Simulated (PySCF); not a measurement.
## 33S chemical shifts

PySCF calculation with coordinates at the GFN2-xTB level and σ from GIAO-PBE0/pcSseg-1; fast rotation and ring inversion assumed for equivalent nuclei, non-relativistic, isolated molecule, a single conformation.

Shieldings were converted by a linear fit to measured shifts: 33S (scatter 33.3 ppm rms vs sulfate, solution or neat liquid). A few per cent of atoms miss by over 2 rms, more outside the fitted compound classes.

Question: Give the 33S shifts of `CC[P@@](P)(=S)C(C)C`, `CSc1ccc(C(=O)Cl)s1`.

Answer: 
| compound | environment | δ (ppm) |
| --- | --- | --- |
| CC[P@@](P)(=S)C(C)C | sulfur bonded to P | -487 |
| [CH3:1][S:2][c:3]1[cH:4][cH:5][c:6]([C:7](=[O:8])[Cl:9])[s:10]1 | S10: aromatic ring sulfur | -81 |
| [CH3:1][S:2][c:3]1[cH:4][cH:5][c:6]([C:7](=[O:8])[Cl:9])[s:10]1 | S2: sulfide sulfur | -266 |

Question: Match the shifts -59, -107, -196, -500, -548, -604 ppm to `CP(C)CP(C)(C)=S`, `CN[C@H]1CC[S@](=O)CC1`, `O=c1cc1SC(F)(F)F`, `CC(C)[P@@H](=S)CCP`, `Fc1c(Cl)sc2cc[nH]c12`, `CC[P@@](C)(=S)P(C)C`.

Answer: -59: CN[C@H]1CC[S@](=O)CC1 (sulfoxide sulfur); -107: O=c1cc1SC(F)(F)F (sulfide sulfur); -196: Fc1c(Cl)sc2cc[nH]c12 (aromatic ring sulfur); -500: CP(C)CP(C)(C)=S (sulfur bonded to P); -548: CC[P@@](C)(=S)P(C)C (sulfur bonded to P); -604: CC(C)[P@@H](=S)CCP (sulfur bonded to P).

Cost: 8 timed runs behind this (PBE0/pcSseg-1 NMR shielding; inputs of 10 to 22 atoms) took 25 s to 2.3 min of wall time each (median 43 s), on one thread of various Arm Neoverse and Intel Xeon processors (where recorded). Some hosts were shared, so the times are rough.
